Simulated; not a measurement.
All-electron atom: Bk+ in [Rn] 5f9 7s0.5 6f0.5 (fractional occupations, a model configuration). All-electron calculation, scalar-relativistic Kohn-Sham, AM05, spin-polarised, spherical densities, point nucleus; open shells are filled with parallel spins first (spin-orbit coupling, left out, can overturn this in heavy ions). Program: a radial shooting solver on a logarithmic mesh with Libxc functionals.

Radial electron density D(r) = 4 pi r^2 rho(r):

```
   r/bohr * D(r) (the largest magnitude, 193, reaches the edge; | marks zero)
0.0007345 |     *
0.0008759 |      *
 0.001036 |        *
 0.001236 |          *
 0.001473 |            *
 0.001757 |               *
 0.002095 |                  *
 0.002498 |                      *
 0.002979 |                          *
 0.003552 |                             *
 0.004202 |                                 *
  0.00501 |                                    *
 0.005974 |                                      *
 0.007124 |                                        *
 0.008495 |                                       *
  0.01013 |                                      *
  0.01208 |                                    *
   0.0144 |                                   *
  0.01704 |                                   *
  0.02032 |                                     *
  0.02423 |                                          *
  0.02889 |                                                *
  0.03445 |                                                     *
  0.04108 |                                                      *
  0.04898 |                                                   *
  0.05841 |                                             *
   0.0691 |                                           *
  0.08239 |                                              *
  0.09825 |                                                   *
   0.1172 |                                                    *
   0.1397 |                                             *
   0.1666 |                                    *
   0.1986 |                                 *
   0.2369 |                                     *
   0.2802 |                                      *
   0.3341 |                                *
   0.3984 |                     *
   0.4751 |              *
   0.5665 |            *
   0.6755 |            *
   0.8055 |         *
   0.9605 |      *
    1.136 |    *
    1.355 |   *
    1.616 |  *
    1.927 | *
    2.297 |*
    2.739 *
    3.267 *
    3.895 *
    4.608 *
    5.494 *
    6.552 *
    7.813 *
    9.316 *
    11.11 *
    13.25 *
     15.8 *
    18.69 *
    22.28 *
```

D(r) has 5 maxima, at r = 0.00766, 0.0392, 0.111, 0.269, 9.54 bohr, and minima at 0.0159, 0.0691, 0.192, 6.50 bohr, inside which lie 1.82, 10.76, 30.16, 95.55 electrons.

Timing: the run behind this needed 0.48 s of wall time on one thread (processor not recorded).
